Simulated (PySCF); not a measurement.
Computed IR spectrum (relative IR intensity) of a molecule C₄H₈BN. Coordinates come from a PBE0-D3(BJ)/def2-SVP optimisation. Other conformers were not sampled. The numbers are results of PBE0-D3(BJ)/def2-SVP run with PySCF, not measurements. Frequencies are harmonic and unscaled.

```tsv
ν (cm⁻¹)	relative intensity
162	18
207	11
320	4.3
378	19
509	42
581	14
724	35
802	4.5
825	4.1
847	55
912	42
987	66
1043	41
1078	17
1113	45
1152	45
1230	12
1290	33
1336	84
1381	100
1399	90
1424	30
1438	23
1460	47
1470	20
1578	10
3054	49
3126	5.0
3131	9.7
3147	41
3156	39
3166	22
3186	33
```

**Question.** Identify the compound among the candidates.
A) CB1C=N[C@H]1C
B) CCB1C=NC1
C) CB1C=CCN1
D) CC1=CB(N)C1

**Answer.** A, CB1C=N[C@H]1C
